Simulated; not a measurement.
Values are calculated unless marked as measured or tabulated.
All-electron atom: Pu12+ in [Hg] 6p2. Code: a radial shooting solver on a logarithmic mesh with Libxc functionals. Model: scalar-relativistic Kohn-Sham, LDA (Slater exchange, VWN5 correlation), spin-polarised, spherical densities, finite nucleus; open shells are filled with parallel spins first (spin-orbit coupling, left out, can overturn this in heavy ions); Fermi nuclear charge, rms radius 5.8948 fm.

Normalised radial functions P(r) = r R(r), r in bohr:

r           5d up    6p up
0.001676   0.0001   0.0072
0.002218   0.0003   0.0112
0.002958   0.0005   0.0175
0.003946   0.0011   0.0272
0.005221   0.0024   0.0413
0.006963   0.0050   0.0623
0.009287   0.0105   0.0915
0.01239    0.0214   0.1294
0.01639    0.0419   0.1714
0.02186    0.0804   0.2103
0.02916    0.1466   0.2245
0.03858    0.2450   0.1865
0.05145    0.3756   0.0692
0.06862    0.4961  -0.1158
0.0908     0.5169  -0.2783
0.1211     0.3253  -0.2782
0.1615    -0.1140  -0.0182
0.2137    -0.5896   0.3304
0.285     -0.7243   0.3981
0.3802    -0.2243  -0.0328
0.503      0.6347  -0.5488
0.6709     1.2542  -0.4953
0.8948     1.1896   0.2556
1.184      0.6954   0.9514
1.579      0.2384   0.9607
2.106      0.0428   0.4664
2.787      0.0036   0.1109
3.717      0.0001   0.0102

5d up: eigenvalue -299.54 eV, 2 radial nodes at r = 0.151, 0.411 bohr, <r> = 0.811 bohr, 90 % of the charge inside 1.17 bohr. 6p up: eigenvalue -184.23 eV, 4 radial nodes at r = 0.0578, 0.164, 0.374, 0.823 bohr, <r> = 1.40 bohr, 90 % of the charge inside 1.95 bohr.

Time and hardware: the run behind this needed 0.32 s of wall time on one thread (processor not recorded).
